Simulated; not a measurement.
Task: Coulomb parameter of the 5f shell of the mendelevium ion Md+ in the model configuration [Rn] 5f13 7s1, as a second difference U = [E(n + 0.5) + E(n - 0.5) - 2 E(n)] / (0.5)^2 with all orbitals relaxed. "Bare": the charge of the atom changes with n. "Screened": the 7s shell takes up the change at fixed total charge, which measures U(5f,5f) + U(7s,7s) - 2 U(5f,7s). Method: scalar-relativistic Kohn-Sham, PBE, spin-unpolarised, spherical densities, finite nucleus; Fermi nuclear charge, rms radius 5.89 fm (estimated from 0.836 A^(1/3) + 0.57 fm); computed with a radial shooting solver on a logarithmic mesh with Libxc functionals. Estimate both.

Result: U(bare) = 13.302 eV, U(screened by 7s) = 4.293 eV, against the Slater integral F0(5f,5f) = 23.077 eV with frozen orbitals.

Run times: 5 timed runs behind this took 0.17 to 0.18 s of wall time each (median 0.17 s), on one thread (processor not recorded).
